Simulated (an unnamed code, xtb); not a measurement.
## Isomers of C5H9NO2 in order of energy

12 gas-phase structures of C5H9NO2, from a drawn sample of its isomers (lower ones may exist). Each was relaxed with GFN2-xTB; where two conformers were screened, the lower at r2SCAN-D4/def2-SVP is listed:

A. `C=CO[C@H](C)C(N)=O`, a singlet
B. `C=N[C@H](C)OC(C)=O`, a singlet
C. `CNC(=O)[C@@H]1CCO1`, a singlet
D. `C=C(OC)C(=O)NC`, a singlet
E. `[H]/N=C(\C)CC(=O)OC`, a singlet
F. `C=C(NC=O)OCC`, a singlet
G. `C=C(CC(N)=O)OC`, a singlet
H. `CNC(=O)[C@H](C)C=O`, a singlet
I. `CNC(=O)CC(C)=O`, a singlet
J. `[H]/N=C(/C)CC(=O)OC`, a singlet
K. `C[C@H](C=O)CC(N)=O`, a singlet
L. `C=NC1OCCCO1`, a singlet

Question: Estimate their order in r2SCAN-D4/def2-SVP energy at these geometries, lowest first.

Answer: Calculated order at r2SCAN-D4/def2-SVP: I (0.000), K (0.084), H (0.281), E (0.712), J (0.744), A (0.808), G (0.812), B (0.822), D (0.938), F (0.976), C (1.172), L (1.906) eV. Less than 1 kcal/mol parts E and J; A and G; G and B; D and F, so the order within those pairs means little.

Energies above the lowest of each column, in eV; the last columns are at B3LYP-D3(BJ)/def2-SVP geometries and were run for some of them only (a dash: not run or not comparable):

```json
{"structure": "I", "GFN2-xTB": "0.000", "HF/STO-3G": "0.484", "r2SCAN-D4/def2-SVP": "0.000", "B3LYP-D3(BJ)/def2-SVP": "0.000", "CCSD(T)/def2-SVP + ΔMP2/def2-TZVPP": "0.042"}
{"structure": "K", "GFN2-xTB": "0.451", "HF/STO-3G": "0.681", "r2SCAN-D4/def2-SVP": "0.084", "B3LYP-D3(BJ)/def2-SVP": "0.081", "CCSD(T)/def2-SVP + ΔMP2/def2-TZVPP": "0.000"}
{"structure": "H", "GFN2-xTB": "0.369", "HF/STO-3G": "0.741", "r2SCAN-D4/def2-SVP": "0.281", "B3LYP-D3(BJ)/def2-SVP": "0.282", "CCSD(T)/def2-SVP + ΔMP2/def2-TZVPP": "0.315"}
{"structure": "E", "GFN2-xTB": "0.496", "HF/STO-3G": "0.637", "r2SCAN-D4/def2-SVP": "0.712", "B3LYP-D3(BJ)/def2-SVP": "0.675", "CCSD(T)/def2-SVP + ΔMP2/def2-TZVPP": "–"}
{"structure": "J", "GFN2-xTB": "0.466", "HF/STO-3G": "0.673", "r2SCAN-D4/def2-SVP": "0.744", "B3LYP-D3(BJ)/def2-SVP": "–", "CCSD(T)/def2-SVP + ΔMP2/def2-TZVPP": "–"}
{"structure": "A", "GFN2-xTB": "0.778", "HF/STO-3G": "1.376", "r2SCAN-D4/def2-SVP": "0.808", "B3LYP-D3(BJ)/def2-SVP": "0.806", "CCSD(T)/def2-SVP + ΔMP2/def2-TZVPP": "–"}
{"structure": "G", "GFN2-xTB": "0.692", "HF/STO-3G": "1.238", "r2SCAN-D4/def2-SVP": "0.812", "B3LYP-D3(BJ)/def2-SVP": "0.790", "CCSD(T)/def2-SVP + ΔMP2/def2-TZVPP": "–"}
{"structure": "B", "GFN2-xTB": "0.502", "HF/STO-3G": "0.677", "r2SCAN-D4/def2-SVP": "0.822", "B3LYP-D3(BJ)/def2-SVP": "–", "CCSD(T)/def2-SVP + ΔMP2/def2-TZVPP": "–"}
{"structure": "D", "GFN2-xTB": "0.687", "HF/STO-3G": "1.228", "r2SCAN-D4/def2-SVP": "0.938", "B3LYP-D3(BJ)/def2-SVP": "–", "CCSD(T)/def2-SVP + ΔMP2/def2-TZVPP": "–"}
{"structure": "F", "GFN2-xTB": "0.676", "HF/STO-3G": "1.145", "r2SCAN-D4/def2-SVP": "0.976", "B3LYP-D3(BJ)/def2-SVP": "–", "CCSD(T)/def2-SVP + ΔMP2/def2-TZVPP": "–"}
{"structure": "C", "GFN2-xTB": "0.515", "HF/STO-3G": "0.366", "r2SCAN-D4/def2-SVP": "1.172", "B3LYP-D3(BJ)/def2-SVP": "–", "CCSD(T)/def2-SVP + ΔMP2/def2-TZVPP": "–"}
{"structure": "L", "GFN2-xTB": "0.745", "HF/STO-3G": "0.000", "r2SCAN-D4/def2-SVP": "1.906", "B3LYP-D3(BJ)/def2-SVP": "–", "CCSD(T)/def2-SVP + ΔMP2/def2-TZVPP": "–"}
```

CCSD(T)/def2-SVP + ΔMP2/def2-TZVPP puts K lowest of those it was run on, with I within 1 kcal/mol; HF/STO-3G picks L. CCSD(T)/def2-SVP + ΔMP2/def2-TZVPP orders those it was run on as K (0.000), I (0.042), H (0.315) eV. Less than 1 kcal/mol parts K and I, so the order within that pair means little. Flexible structures stand in one conformer each, not always the lowest. Frequencies (GFN2-xTB) were run for H, I, K alone. ΔMP2 is the change of the MP2 energy from the smaller to the larger basis.

Over these structures GFN2-xTB departs from r2SCAN-D4/def2-SVP by 0.255 eV on average once a common shift is removed. The r2SCAN-D4/def2-SVP energy: about 2.3 s on a shared host (unnamed code).

Hardware for the timed runs behind this: 4 threads of Arm Neoverse V1. The machines were shared, and the unnamed code was a development build.
